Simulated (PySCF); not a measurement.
C$_{2}$H$_{9}$AlN$_{2}$O (SMILES C[N](C)[Al]([NH2])[OH]), singlet, at a GFN2-xTB geometry (such geometries of metal compounds can be far from the true shape). Base run: PySCF with PBE/6-31G.

Here is a job for PySCF.
```python
from pyscf import gto, scf, dft, solvent

mol = gto.Mole()
mol.atom = '''
    Al   -0.47460588   -0.18264857   -0.60935896
    O    -0.86398998   -1.73934407   -0.95592230
    H    -1.03661371   -2.65926388   -1.08373339
    N    -1.12228499    1.13519739   -1.61373701
    H    -1.72911278    0.95459136   -2.39993364
    H    -0.96949907    2.12679433   -1.52719623
    N     0.60810011    0.17937290    0.78856619
    C     1.19457532   -0.81463438    1.66190888
    C     0.98879709    1.52394211    1.15720164
    H     2.29156331   -0.77153953    1.63240225
    H     0.88029890   -0.66311874    2.70320245
    H     0.87670441   -1.80637336    1.34344010
    H     0.66581154    1.76298167    2.17925269
    H     2.07791379    1.65667777    1.11019381
    H     0.52378979    2.23059584    0.47294919
'''
mol.basis = '6-31g'
mol.verbose = 4
mol.build()

mf = dft.RKS(mol)
mf.xc = 'pbe'
mf.kernel()
mf.analyze()
```

Base: dipole (D) 0.54; HOMO-LUMO gap (eV) 3.87.

A changed run: ΔE vs base (kcal/mol) -13.08; dipole (D) 0.59; HOMO-LUMO gap (eV) 4.03.

**Question.** Name the change that produced these shifts.
(A) model = IEF-PCM; solvent = 2-propanol; vdw_scale = 1.4
(B) model = IEF-PCM; solvent = 2-propanol; vdw_scale = 1.0
(C) model = COSMO; solvent = 2-propanol
(D) model = IEF-PCM; solvent = 2-propanol
(E) model = IEF-PCM; solvent = 2-propanol; vdw_scale = 1.1

**Answer.** B, model = IEF-PCM; solvent = 2-propanol; vdw_scale = 1.0

The base is the gas phase, so ΔE is the electrostatic part of solvation at a fixed geometry, without cavity and dispersion terms.
